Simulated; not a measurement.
Starting geometry of a relaxation: Ti(OH)3, multiplicity 2.

```xyz
7

Ti     0.0594    -0.1297     0.1296
O      1.5652    -0.3559    -0.7429
H      2.1661    -0.0726    -1.3912
O     -0.2899    -0.9256     1.6216
H     -1.0753    -0.9230     2.1886
O     -1.1481     0.9024    -0.5172
H     -1.2775     1.5045    -1.2884
```
Charge 0, spin multiplicity 2.

The numbers are results of PBE0/def2-TZVP, unrestricted, not measurements.

After 22 energy evaluations the energy has fallen by 10.4 kcal/mol and the intended bonds are there, in a shape that is trigonal planar. The end point (C3h): minimum.

Final geometry:
```xyz
7

Ti     0.0013     0.0008     0.0014
O      1.5587    -0.1742    -0.8902
H      2.4323    -0.5449    -0.9841
O     -0.2619    -0.8968     1.5432
H     -0.8068    -1.1288     2.2908
O     -1.2953     1.0714    -0.6499
H     -1.6283     1.6727    -1.3111
```

No other multiplicity that converged ends lower. At the end point <S²> = 0.75. Bonds are judged by distance (1.2 times the sum of covalent radii, 1.32 for bridging hydrogen, 1.5 where pieces are held stiffly; atoms across a flat four-ring of two O, N, S or halogen bridges, and doubly bridged s-block atoms, are not joined).
